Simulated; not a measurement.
Consider the substitution at a C–O bond: `CC(=O)O[AsH2]` + `CCCCN` → `CCCCNC(C)=O` + `O[AsH2]`.

Computed with an electronic-structure code on PBE0-D4/def2-TZVP structures; ΔE is electronic, products minus reactants. CCSD(T)/CBS is the MP2 limit (def2-TZVPP, def2-QZVPP) plus CCSD(T) − MP2 in def2-TZVPP, frozen cores. Functionals use def2-TZVPP. B3LYP here is the variant with VWN-RPA as its local correlation; programs differ in this. For As outer-core shells are correlated without core-valence functions, which leaves a few kJ/mol of doubt a bond. Scalar relativity is left out up to krypton. Each species was taken in one conformer, which may not be the lowest.

`CC(=O)O[AsH2]`:

Cartesian coordinates in Å:
```
C -0.605 -1.462 -0.681
C 0.184 -0.211 -0.447
O 1.236 0.055 -0.976
O -0.394 0.604 0.429
As 0.536 2.198 0.599
H -1.598 -1.206 -1.056
H -0.742 -1.994 0.262
H -0.087 -2.095 -1.397
H -0.241 2.488 1.883
H 1.711 1.624 1.384
```

`CCCCN`:

Cartesian coordinates in Å:
```
C -0.908 -1.525 -0.712
C 0.170 -1.188 0.305
C -0.044 0.147 1.005
C -0.037 1.357 0.084
N 1.214 1.445 -0.654
H -0.901 -0.823 -1.549
H -1.904 -1.499 -0.260
H -0.759 -2.525 -1.127
H 1.144 -1.178 -0.192
H 0.212 -1.976 1.064
H 0.734 0.282 1.768
H -0.998 0.133 1.546
H -0.848 1.268 -0.645
H -0.259 2.253 0.685
H 1.198 2.223 -1.300
H 1.987 1.605 -0.019
```

`CCCCNC(C)=O`:

Cartesian coordinates in Å:
```
C -1.725 -2.513 -1.501
C -1.784 -1.377 -0.494
C -0.417 -0.789 -0.189
C -0.488 0.350 0.817
N 0.797 0.942 1.105
C 1.307 1.946 0.351
C 2.691 2.411 0.731
O 0.691 2.450 -0.568
H -1.101 -3.333 -1.134
H -1.299 -2.174 -2.449
H -2.718 -2.918 -1.708
H -2.244 -1.733 0.435
H -2.439 -0.584 -0.873
H 0.247 -1.574 0.194
H 0.039 -0.409 -1.108
H -0.927 0.003 1.757
H -1.126 1.145 0.426
H 1.383 0.519 1.803
H 3.097 1.911 1.611
H 3.358 2.242 -0.116
H 2.658 3.486 0.912
```

`O[AsH2]`:

```xyz
5

O     0.814   -0.215   -0.726
As   -0.533   -0.256    0.470
H     1.038   -1.122   -0.945
H     0.066    0.782    1.417
H    -1.384    0.811   -0.216
```

| level | ΔE (kJ/mol) |
| --- | --- |
| PBE-D4 | -10.6 |
| PBE0-D4 | -13.8 |
| B3LYP-D4 | -10.6 |
| B2PLYP | -11.5 |
| B3LYP | -13.1 |
| MP2/def2-TZVPP | -11.8 |
| MP2/def2-QZVPP | -14.5 |
| CCSD/CBS(def2) | -14.0 |

Task: What does CCSD(T)/CBS give? (Best estimate.)

Result: Computed: -12.7 kJ/mol. The listed levels differ from it by 2.1, -1.1, 2.1, 1.2, -0.4, 0.9, -1.8, -1.3 kJ/mol.

Largest T1 diagnostic among the species: 0.015.

CCSD(T)/CBS has its own doubt, a few kJ/mol and more with outer-core shells, so smaller differences from it don't rank the levels.

Wall-clock times of runs on species here (5 to 21 atoms): PBE-D4/def2-TZVPP single point (4 runs), 1.1 to 3.4 s each on 2 to 4 threads, plus one NVIDIA H100 GPU for one of the runs; B3LYP-D4/def2-TZVPP single point (4 runs), 1.5 to 5.5 s each on 2 to 4 threads, plus one NVIDIA H100 GPU for one of the runs; PBE0-D4/def2-TZVP relaxation (4 runs), 8 to 99 s each on 2 to 4 threads, plus one NVIDIA H100 GPU for one of the runs; CCSD(T)/def2-TZVPP single point (4 runs), 9 s to 4.4 min each on 2 to 4 threads, plus one NVIDIA H100 GPU for one of the runs. They ran on various AMD EPYC, Arm Neoverse and Intel Xeon processors. The hosts and some GPUs were shared, and the program was a development build.
